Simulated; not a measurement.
All-electron atom: Bh+ in [Rn] 5f14 7s2 6d(up 3.75, down 0.25) (fractional occupations, a model configuration).

Method: scalar-relativistic Kohn-Sham, r2SCAN, spin-polarised, spherical densities, finite nucleus; meta-GGA in the generalised Kohn-Sham scheme; Fermi nuclear charge, rms radius 5.97 fm (estimated from 0.836 A^(1/3) + 0.57 fm); computed with a radial shooting solver on a logarithmic mesh with Libxc functionals.

Energy parts (eV):
total: -1128858.33
kinetic: 1439900.94
electron-nucleus: -2959052.17
Hartree: 407293.00
exchange-correlation: -17000.09

Orbitals (lengths in bohr, moments of r in powers of bohr):
\begin{tabular}{lrrr}
orbital & occ. & eigenvalue (eV) & <1/r> \\ \hline
1s up & 1 & -170046.6 & 166.9 \\
1s down & 1 & -170046.6 & 166.9 \\
2s up & 1 & -33903.70 & 39.44 \\
2s down & 1 & -33903.57 & 39.44 \\
2p up & 3 & -26274.78 & 29.47 \\
2p down & 3 & -26274.66 & 29.47 \\
3s up & 1 & -8988.686 & 14.23 \\
3s down & 1 & -8988.677 & 14.23 \\
3p up & 3 & -6933.138 & 11.51 \\
3p down & 3 & -6933.124 & 11.51 \\
3d up & 5 & -5556.433 & 10.43 \\
3d down & 5 & -5556.363 & 10.43 \\
4s up & 1 & -2510.639 & 6.227 \\
4s down & 1 & -2510.561 & 6.227 \\
4p up & 3 & -1842.649 & 5.200 \\
4p down & 3 & -1842.597 & 5.200 \\
4d up & 5 & -1315.660 & 4.666 \\
4d down & 5 & -1315.584 & 4.666 \\
4f up & 7 & -808.4394 & 4.312 \\
4f down & 7 & -808.3590 & 4.312 \\
5s up & 1 & -623.8589 & 2.908 \\
5s down & 1 & -623.6007 & 2.908 \\
5p up & 3 & -406.5486 & 2.425 \\
5p down & 3 & -406.3481 & 2.424 \\
5d up & 5 & -219.0581 & 2.060 \\
5d down & 5 & -218.9035 & 2.060 \\
5f up & 7 & -46.6208 & 1.574 \\
5f down & 7 & -46.1963 & 1.582 \\
6s up & 1 & -109.1087 & 1.274 \\
6s down & 1 & -108.2257 & 1.286 \\
6p up & 3 & -55.2403 & 0.9740 \\
6p down & 3 & -53.1087 & 0.9905 \\
6d up & 3.75 & -14.2291 & 0.6336 \\
6d down & 0.25 & -11.3661 & 0.6233 \\
7s up & 1 & -16.0284 & 0.4826 \\
7s down & 1 & -14.0018 & 0.4499 \\
\end{tabular}

The highest occupied level is 6d down at -11.366 eV. Summed over all electrons, <r^2> = 71.70 bohr^2, which gives a Langevin (diamagnetic) susceptibility term of -56.8 x 10^-6 cm^3/mol. The electron density at the nucleus is 2.566e+07 e/bohr^3 (large components only). Spin moment in Bohr magnetons: 3.5. The spin density at the nucleus is 61.0 e/bohr^3 (1s 0.9, 2s -9.6, 3s 5.1, 4s 10.3, 5s 0.7, 6s -157.9, 7s 211.5). The density falls to 0.001 e/bohr^3 at r = 4.37 bohr.

The run behind this took 0.51 s (wall time) on one thread (processor not recorded).
